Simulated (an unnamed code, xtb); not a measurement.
Ligand exchange: C3H5ClSn + YCl3 → C2H2Cl2Sn + Y(CH3)Cl2

Species: C3H5ClSn `C#[C][SnH]([CH3])[Cl]`, singlet; YCl3 `[Cl][Y]([Cl])[Cl]`, singlet; C2H2Cl2Sn `C#[C][SnH]([Cl])[Cl]`, singlet; Y(CH3)Cl2, singlet. The partners trade CH3 for Cl: Sn–CH3 and Y–Cl bonds give way to Sn–Cl and Y–CH3.

Shapes, held fixed at every level: PBE0-D4/def2-TZVP. Programs: unnamed code, xtb 6.7.1. Electronic energies: no zero-point or thermal term.

(1) Estimate ΔE of this reaction.

## Answers

(1) The highest level, CCSD(T)/def2-TZVPP, gives ΔE = +158.3 kJ/mol; the levels span +111.0 to +167.1. The column of differences is taken from that level and isn't an error. No measured value is set beside it here. For atoms past krypton def2 sets carry core potentials with scalar relativity. Outer-core shells of Sn, Y are correlated, in sets that cover them unevenly. Core time is wall time times threads, on shared x86 and Arm servers, and rough.

```csv
level,kind,ΔE (kJ/mol),less CCSD(T)/def2-TZVPP,core time (sum over the molecules)
GFN0-xTB,semi-empirical,+111.0,-47.3,–
B3LYP-D4/def2-TZVPP,global hybrid,+153.4,-4.9,71 s
PBE0-D4/def2-TZVPP,global hybrid,+153.0,-5.3,41 s
wB97M-V/def2-TZVPP,range-separated hybrid,+153.4,-4.9,2.5 min
wB97X-V/def2-TZVPP,range-separated hybrid,+154.6,-3.7,1.8 min
B2PLYP/def2-TZVPP,double hybrid,+156.6,-1.7,82 s
MP2/def2-SVP,perturbation theory,+167.1,+8.8,–
CCSD/def2-TZVPP,coupled cluster or CI,+158.3,0.0,–
CCSD(T)/def2-TZVPP,coupled cluster or CI,+158.3,0.0,20 min
```

Run times: PBE0-D4/def2-TZVP vibrational analysis in the unnamed code (2 runs, 7 to 10 atoms), 94 s to 2.5 min each on 4 threads. Some hosts were shared with other jobs. The unnamed code was a development build.
